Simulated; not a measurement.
A rate constant, worked out

An elementary step of AlH4O2F, closed shell (AlH₃O₂ ([OH][AlH][OH]) + HF → AlH₂O₂F ([OH][Al]([OH])[F]) + H₂; Al–H, H–F broken or loosened, Al–F, H–H formed or tightened). The start structure is the complex of the reactants, bound by 0.30 eV, and the electronic barrier above it is 0.131 eV by CCSD(T) at an estimated basis limit (MP2 extrapolated from triple and quadruple zeta, plus CCSD(T) − MP2 in triple zeta). Program: an electronic-structure code. Basis: def2-TZVPP and def2-QZVPP. Cores are frozen in the correlated methods. Extrapolation: Hartree–Fock as exp(−7.88 √X), correlation as X^−2.97. Harmonic wavenumbers at PBE0-D4/def2-TZVP, in cm⁻¹:

Start: 131, 135, 175, 201, 245, 274, 312, 431, 542, 634, 709, 751, 802, 940, 1838, 3925, 3985, 3985.

Saddle: 347i, 112, 190, 215, 256, 279, 457, 584, 615, 720, 787, 944, 1064, 1164, 1652, 2485, 3989, 3990.

Problem. Work out the transition-state-theory rate constant at 500 K from these numbers alone (harmonic vibrations; rotation, path degeneracy and anharmonicity left out), and the Wigner tunnelling factor. Use 1 cm⁻¹ = 1.2398 × 10⁻⁴ eV and k_B = 8.617 × 10⁻⁵ eV/K.

Solution. Zero-point energies, half the sums: start 20015/2 cm⁻¹ = 1.2408 eV; saddle, real modes only, 19503/2 cm⁻¹ = 1.2090 eV.
Barrier with zero-point energy: 0.131 + 1.2090 − 1.2408 = 0.0992 eV.
k_BT = 0.04309 eV, so the barrier is 2.30 k_BT.
Vibrational partition functions from the zero-point level, ln q = −Σ ln(1 − exp(−hν/k_BT)): start 7.047, saddle 5.285.
k = (k_BT/h) exp(ln q‡ − ln q) exp(−E0/k_BT), with log₁₀(k_BT/h in s⁻¹) = 13.02: log₁₀ k = 13.02 + (-1.762 − 2.30)/2.3026 = 11.26, so k ≈ 2 × 10^(11) s⁻¹.
Wigner factor: 1 + (hν‡/k_BT)²/24 = 1 + (1.00)²/24 = 1.04. A change of 1 kcal/mol (0.043 eV) in the barrier would change k by a factor of 2.7 at this temperature.

T1 diagnostic: at most 0.013.

Labels in which every atom is bracketed show which atoms are joined, not bond orders.

For scale, one of the runs: CCSD(T)/def2-TZVPP, 191 basis functions, launched by `dft run in.yaml --threads 2 --pin off --events-out ev --progress --plain --max-ram 4352MiB`. The run took 46 s on 2 CPU threads of an Intel Xeon Platinum 8488C (shared host), with 2.2 GiB of host memory at its peak.
